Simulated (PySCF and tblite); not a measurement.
Results of a calculation; reference values are marked as such.
C₅H₁₁AlS, numbered as in [CH3:1][Al:2]1[CH2:3][CH2:4][CH2:5][CH2:6][S:7]1.

The ensemble was built from 60 distance-geometry starts (ETKDG and KDG, UFF, GFN2-xTB) and rests on GFN2-xTB geometries. Free energies are PBE0-D3(BJ)/pcSseg-1 single points with GFN2-xTB rigid-rotor and vibrational terms (modes under about 100 cm⁻¹ blended into free rotors). Symmetry numbers and mirror images are counted. Conformers within 3 kcal/mol (GFN2-xTB free energy) were kept, 10 at most. Run with PySCF (density fitting) and tblite.

Rotational constants are equilibrium values for the commonest isotopes; dipoles come from the energy level named.

The 6-ring runs over atoms 2–3–4–5–6–7. Of a mirror pair one member is shown.

```csv
conformer,shape,symmetry
1,"6-ring half-chair (ring torsions 51, -86, 73, -31, 8, -18°)",C1 (pair)
2,"6-ring twist-boat (ring torsions 73, -39, -49, 74, -30, -29°)",C1 (pair)
```

Give the rotational constants and dipole components, as needed to look for these species in a jet-cooled rotational spectrum.


```json
{"conformer": "1", "A (MHz)": "2431", "B (MHz)": "1447", "C (MHz)": "952", "abs μa (D)": "0.58", "abs μb (D)": "2.07", "abs μc (D)": "0.09", "κ": "-0.33", "Ic−Ia−Ib (u Å²)": "-26.4"}
{"conformer": "2", "A (MHz)": "2562", "B (MHz)": "1423", "C (MHz)": "1006", "abs μa (D)": "0.03", "abs μb (D)": "2.03", "abs μc (D)": "0.85", "κ": "-0.46", "Ic−Ia−Ib (u Å²)": "-50.0"}
```

Which type of transition is strongest for conformer 1?

b-type, since that component is clearly the largest; the top is asymmetric (κ = -0.33).


Conformer gaps in pcSseg-1 on xTB geometries can be 2 kcal/mol off for S=O, P=O and other polar bonds.

Cost: the calculation behind this (18 atoms in its input) took 3.4 min (wall time) on one thread of Intel Xeon at 2.5 GHz. The host was shared, so the time is rough.
